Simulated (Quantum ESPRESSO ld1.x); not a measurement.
Input file for ld1.x (Quantum ESPRESSO 7.5):

```
 &input
    atom='Rn',
    iswitch=1,
    rel=1,
    dft='REVPBE',
    config='[Xe] 4f14 5d5 6s0 6p0',
    verbosity='high',
    prefix='ld1',
    max_out_wfc=37,
    file_charge='ld1.rho',
 /
```

Command: `OMP_NUM_THREADS=1 ld1.x < ld1.in > ld1.out`

It prints (banner and zero overlaps left out):

```
     Program LD1 v.7.5 starts

     --------------------------- All-electron run ----------------------------

     scalar relativistic calculation

     atomic number is 86.00
     dft =REVPBE   lsd =0 sic =0 latt =0  beta=0.20 tr2=1.0E-14
     Exchange-correlation= REVPBE
                           (   1   4   4   4   0   0   0)
     mesh =2133 r(mesh) =  99.64887 a.u. xmin = -8.00 dx = 0.00800
     1 Ry =  13.60569312 eV, c = 137.03599908

     n l     nl                  e(Ry)          e(Ha)          e(eV)
     1 0     1S 1( 2.00)   -7268.574493928   -3634.287246964 -98893.9940060
     2 0     2S 1( 2.00)   -1337.876705506    -668.938352753 -18202.7398915
     2 1     2P 1( 6.00)   -1136.537298082    -568.268649041 -15463.3777005
     3 0     3S 1( 2.00)    -341.108064334    -170.554032167  -4641.0116451
     3 1     3P 1( 6.00)    -284.197942585    -142.098971293  -3866.7099930
     4 0     4S 1( 2.00)     -94.264194629     -47.132097315  -1282.5297046
     4 1     4P 1( 6.00)     -75.613400822     -37.806700411  -1028.7727276
     3 2     3D 1(10.00)    -229.866128632    -114.933064316  -3127.4880055
     5 0     5S 1( 2.00)     -31.116200434     -15.558100217   -423.3574743
     5 1     5P 1( 6.00)     -25.387901382     -12.693950691   -345.4199952
     4 2     4D 1(10.00)     -55.178990732     -27.589495366   -750.7484147
     4 3     4F 1(14.00)     -32.903002212     -16.451501106   -447.6681509
     5 2     5D 1( 5.00)     -18.802238719      -9.401119359   -255.8174900
     6 0     6S 1( 0.00)     -14.554418597      -7.277209299   -198.0229530
     6 1     6P 1( 0.00)     -12.512199050      -6.256099525   -170.2371406

     final scf error:  2.2E-15 reached in  31 iterations

     Etot =  -47010.631360 Ry,  -23505.315680 Ha, -639612.223808 eV

     Ekin =   53971.126257 Ry,   26985.563129 Ha,  734314.581361 eV
     Encl = -116741.249419 Ry,  -58370.624709 Ha,-1588345.614386 eV
     Eh   =   16582.287839 Ry,    8291.143920 Ha,  225613.519615 eV
     Exc  =    -822.796038 Ry,    -411.398019 Ha,  -11194.710398 eV
```

Run on one thread of a shared host, so times are rough (Intel(R) Xeon(R) Processor @ 2.60GHz): 0.8 s of CPU time, 0.85 s wall, 31 iterations on 2133 mesh points.
